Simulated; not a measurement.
Reactions of CH₆AlBSSe, SMILES `C[Se][AlH][BH]S`.

Isolated molecules relaxed with PBE0-D4/def2-TZVP; ΔE leaves out vibrations. CCSD(T)/CBS is the MP2 limit (def2-TZVPP, def2-QZVPP) plus CCSD(T) − MP2 in def2-TZVPP, frozen cores. This one scheme is used for every species, atoms too. Functionals use def2-TZVPP. No spin–orbit coupling; open shells (•) take unrestricted orbitals. Spin–orbit coupling would lower the free atoms: a little for Al, B, C, S; clearly for Se. Bonds to Se are less sure, by a few kJ/mol each and by 10 to 20 or more in all where they break to atoms, as the def2 sets lack core-valence functions. Scalar relativity is left out up to krypton. Each species was taken in one conformer, which may not be the lowest. Close contacts that the SMILES don't draw, and that count in the energies: H···Al 1.94 Å in `CB[Se][AlH][SH]`.

```
                                                           reaction  CCSD(T)/CBS(def2) (kcal/mol)
                   `C[Se][AlH][BH]S` + H–F → `C[Se][AlH][F]` + `BS`                             ?
                      `C[Se][AlH][BH]S` + H₂ → `C[Se][AlH2]` + `BS`                          -8.0
            `C[Se][AlH][BH]S` + CH₃OH → `C[O][AlH][BH]S` + `C[SeH]`                          -1.8
                          `C[Se][AlH][BH]S` → `B[Se][CH2][AlH][SH]`                             ?
                   `C[Se][AlH][BH]S` + HCl → `SBCl` + `C[Se][AlH2]`                         -22.7
        `C[Se][AlH][BH]S` + `N[SiH3]` → `[SiH3]NBS` + `C[Se][AlH2]`                         -30.2
                `C[Se][AlH][BH]S` → Al• + B• + C• + 6 H• + S• + Se•                         847.2
    `C[Se][AlH][BH]S` + `COB(O)O` → `C[Se]B(O)O` + `C[O][AlH][BH]S`                          14.9
`C[Se][AlH][BH]S` + `C[SiH](O)F` → `C[Se][AlH][OH]` + `C[SiH](F)BS`                             ?
                              `C[Se][AlH][BH]S` → `CB[Se][AlH][SH]`                         -44.2
```

Problem. Fill in the missing values. (Estimate.)

Solution. The calculation gave: `C[Se][AlH][BH]S` + H–F → `C[Se][AlH][F]` + `BS`: -47.3 kcal/mol; `C[Se][AlH][BH]S` → `B[Se][CH2][AlH][SH]`: -8.4 kcal/mol; `C[Se][AlH][BH]S` + `C[SiH](O)F` → `C[Se][AlH][OH]` + `C[SiH](F)BS`: -4.7 kcal/mol.

Largest T1 diagnostic: 0.018, for Al•.

Wall-clock times of runs on species here (2 to 11 atoms): PBE0-D4/def2-TZVPP single point (20 runs), 0.05 to 6.5 s each on 2 to 4 threads; MP2/def2-QZVPP single point (12 runs), 4.7 to 44 s each on 2 to 4 threads, plus one NVIDIA H100 GPU for one of the runs; PBE0-D4/def2-TZVP relaxation (20 runs), 0.15 s to 2.8 min each on 2 to 4 threads, plus one NVIDIA H100 GPU for one of the runs; PBE0-D4/def2-TZVP vibrational analysis (14 runs), 0.15 s to 2.9 min each on 2 to 4 threads. They ran on various AMD EPYC, Arm Neoverse and Intel Xeon processors (where recorded). Some hosts and some GPUs were shared with other jobs. The program was a development build.
